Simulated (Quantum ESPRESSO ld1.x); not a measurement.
Results of a calculation; reference values are marked as such.
Question: The mean radii <r> (bohr) of the occupied orbitals of an atom or ion are listed with their occupations. Code: ld1.x of Quantum ESPRESSO 7.5. Model: Dirac Kohn-Sham, relativistic LDA (MacDonald-Vosko exchange, VWN5 correlation), spin-unpolarised, spherical densities, point nucleus.

orbital  occ.      <r>
1s1/2       2  0.01145
2s1/2       2  0.04715
2p1/2       2  0.03755
2p3/2       4  0.04935
3s1/2       2   0.1236
3p1/2       2   0.1154
3p3/2       4   0.1365
3d3/2       4   0.1168
3d5/2       6   0.1228
4s1/2       2   0.2661
4p1/2       2   0.2629
4p3/2       4   0.3027
4d3/2       4   0.2953
4d5/2       6   0.3064
4f5/2       6   0.2875
4f7/2       8   0.2928
5s1/2       2   0.5363
5p1/2       2   0.5510
5p3/2       4   0.6340
5d3/2       4   0.6867
5d5/2       6   0.7143
6p1/2       2    1.277
6p3/2       4    1.533
5f5/2       6   0.9450
5f7/2       8   0.9730
7s1/2       2    2.989
6d3/2       2    2.246

Name the element and its charge. Open shells, if any, fill j = l - 1/2 first.

Answer: Z = 103, lawrencium, charge +1: Lr+ in [Xe] 4f14 5d10 5f14 6p6 7s2 6d2. The 1s radius gives Z: for a bare nucleus <r> = (2 gamma + 1)/(2Z) with gamma = sqrt(1 - (Z/c)^2), 0.01126 bohr for Z = 103, and screening makes it slightly larger (0.01145 here). The occupations add up to 102, and the charge is Z minus that.

The calculation behind this needed 1.4 s of wall time on one thread (processor not recorded).
